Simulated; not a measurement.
Input:

Input:
```yaml
crystal:
  periodic: [false, false, false]
  atoms:
    - {symbol: N, position_ang: [0.00007313, -0.00010792, -0.00010507]}
    - {symbol: H, position_ang: [-1.03586074, -0.03574813, -0.12961841]}
    - {symbol: H, position_ang: [0.34283562, 0.96634077, -0.19933786]}
    - {symbol: H, position_ang: [0.23698021, -0.25757015, 0.98416682]}
    - {symbol: H, position_ang: [0.45631917, -0.67342724, -0.65560459]}
    - {symbol: N, position_ang: [0.96858069, 2.73109356, -0.56293581]}
    - {symbol: H, position_ang: [0.71457047, 3.04712045, -1.49429092]}
    - {symbol: H, position_ang: [0.59163792, 3.41594828, 0.08568238]}
    - {symbol: H, position_ang: [1.97993916, 2.80277212, -0.50098317]}
    - {symbol: N, position_ang: [-2.92743349, -0.10064377, -0.36595258]}
    - {symbol: H, position_ang: [-3.41279127, 0.57692670, 0.21468800]}
    - {symbol: H, position_ang: [-3.20382648, 0.09173662, -1.32429417]}
    - {symbol: H, position_ang: [-3.31531165, -1.00982839, -0.13196456]}
    - {symbol: N, position_ang: [0.66940948, -0.72751359, 2.78146225]}
    - {symbol: H, position_ang: [1.66480273, -0.65605171, 2.97094049]}
    - {symbol: H, position_ang: [0.20427179, -0.13093043, 3.45936553]}
    - {symbol: H, position_ang: [0.40175688, -1.68122411, 3.00645168]}
    - {symbol: N, position_ang: [1.28938703, -1.90285312, -1.85249299]}
    - {symbol: H, position_ang: [2.28009288, -2.01835318, -1.66018311]}
    - {symbol: H, position_ang: [0.87711562, -2.82989833, -1.80308754]}
    - {symbol: H, position_ang: [1.21734980, -1.60763933, -2.82176121]}
basis:
  gaussian:
    orbitals: STO-3G
total_charge: 1
magnetization: {spin_polarized: false}
correlation: {method: ccsd_t, electrons: outside_noble_gas}
```

Problem. What final total energy does it print?

Solution. -278.20278 Eh (CCSD(T)/STO-3G). The basis has 41 functions.

It need not be the lowest isomer of its formula.
